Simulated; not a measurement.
A set of 12 reactions (hydrolysis), with CCSD(T)/CBS values in kJ/mol:

```
                                                     reaction      ΔE
        `FC1([SiH3])N[SiH2]1` + H₂O → `OC1(F)N[SiH2]1` + SiH₄    41.5
                      `C#C[SiH2]F` + H₂O → `C#CO` + `F[SiH3]`   146.2
                      `C#C[SiH2]F` + H₂O → `C#C[SiH2]O` + H–F    41.3
              `C[O][AlH][SH]` + H₂O → `[OH][AlH][SH]` + CH₃OH     0.4
              `C=N[Si](N)(O)F` + H₂O → `N[Si](O)(O)F` + `C=N`   -65.3
                    `C=N/C(O)=N\C` + H₂O → `CN=C(O)O` + `C=N`    14.8
                 `C[Si](C)(O)Cl` + H₂O → `C[Si](C)(O)O` + HCl    10.3
       `C[BH][AlH][AlH2]` + H₂O → `C[BH][AlH][OH]` + `[AlH3]`  -129.8
`C[SiH]([AlH2])O[SiH3]` + H₂O → `C[SiH](O)O[SiH3]` + `[AlH3]`  -126.7
        `F[SiH]1[O][GeH2]1` + H₂O → `O[SiH]1[O][GeH2]1` + H–F    38.4
        `FC(F)=[CH][GeH3]` + H₂O → `O/C(F)=[CH]\[GeH3]` + H–F   -20.0
                  `[SH][Sn][SH]` + H₂O → `[OH][Sn][SH]` + H₂S    42.1
```

Computed with an electronic-structure code on PBE0-D4/def2-TZVP structures; ΔE is electronic, products minus reactants. CCSD(T)/CBS is the MP2 limit (def2-TZVPP, def2-QZVPP) plus CCSD(T) − MP2 in def2-TZVPP, frozen cores. Small cases extrapolate CCSD(T) itself. Double bonds are as drawn, so ΔE can hold a change between cis and trans. DFT in def2-TZVPP. B3LYP here is the variant with VWN-RPA as its local correlation; programs differ in this. def2 core potentials past Kr. For Ge, Sn outer-core shells are correlated without core-valence functions, which leaves a few kJ/mol of doubt a bond. Scalar relativity is left out up to krypton. Each species was taken in one conformer, which may not be the lowest.

(1) Give the mean, mean absolute and largest difference (level minus CCSD(T)/CBS, kJ/mol) for: PBE-D4, r2SCAN-D4, PBE0-D4, B3LYP-D4, ωB97X-V, ωB97M-V, B2PLYP, SCS-MP2/def2-TZVPP, CCSD(T)/def2-TZVPP, HF/def2-QZVPP, MP2/def2-QZVPP, SCS-MP2/def2-QZVPP, HF/CBS(def2), CCSD/CBS(def2). (Best estimate.)

The largest T1 diagnostic in the set is 0.017, for `[OH][Sn][SH]` (customary mark 0.02).

CCSD(T)/CBS is a level of theory with its own doubt, and the functionals carry their triple-zeta basis error, so these figures describe this set and don't rank the functionals.

Results:

(1) The calculation gave: 
| level | mean | mean absolute | largest |
| --- | --- | --- | --- |
| PBE-D4 | 1.1 | 8.2 | -25.8 |
| r2SCAN-D4 | -3.1 | 4.5 | -16.9 |
| PBE0-D4 | 0.1 | 7.3 | -22.3 |
| B3LYP-D4 | -3.1 | 4.3 | -18.8 |
| ωB97X-V | -5.5 | 6.8 | -21.1 |
| ωB97M-V | -5.6 | 6.6 | -15.2 |
| B2PLYP | -5.2 | 6.4 | -13.1 |
| SCS-MP2/def2-TZVPP | -4.8 | 5.0 | -15.7 |
| CCSD(T)/def2-TZVPP | -3.1 | 3.4 | -9.6 |
| HF/def2-QZVPP | -9.8 | 13.5 | -27.8 |
| MP2/def2-QZVPP | -1.0 | 4.1 | -14.4 |
| SCS-MP2/def2-QZVPP | -3.0 | 3.4 | -15.8 |
| HF/CBS(def2) | -9.7 | 13.5 | -27.6 |
| CCSD/CBS(def2) | -1.1 | 1.7 | -3.0 |

Wall-clock times of runs on species here (2 to 14 atoms): PBE-D4/def2-TZVPP single point (32 runs), 0.2 to 5.5 s each on 2 to 4 threads, plus one NVIDIA H100 GPU for one of the runs; B3LYP-D4/def2-TZVPP single point (32 runs), 0.25 to 10 s each on 2 to 4 threads, plus one NVIDIA H100 GPU for one of the runs; B97M-V/def2-TZVPP single point (24 runs), 0.45 to 14 s each on 2 to 4 threads; CCSD(T)/def2-QZVPP single point (12 runs), 0.75 to 87 s each on 2 to 4 threads, plus one NVIDIA H100 GPU for 2 of the runs; MP2/def2-QZVPP single point (20 runs), 4.8 to 40 s each on 2 to 4 threads, plus one NVIDIA H100 GPU for one of the runs; PBE0-D4/def2-TZVP vibrational analysis (24 runs), 0.8 s to 5.3 min each on 2 to 4 threads. They ran on various AMD EPYC, Arm Neoverse and Intel Xeon processors (where recorded). Some hosts and some GPUs were shared, and the program was a development build.
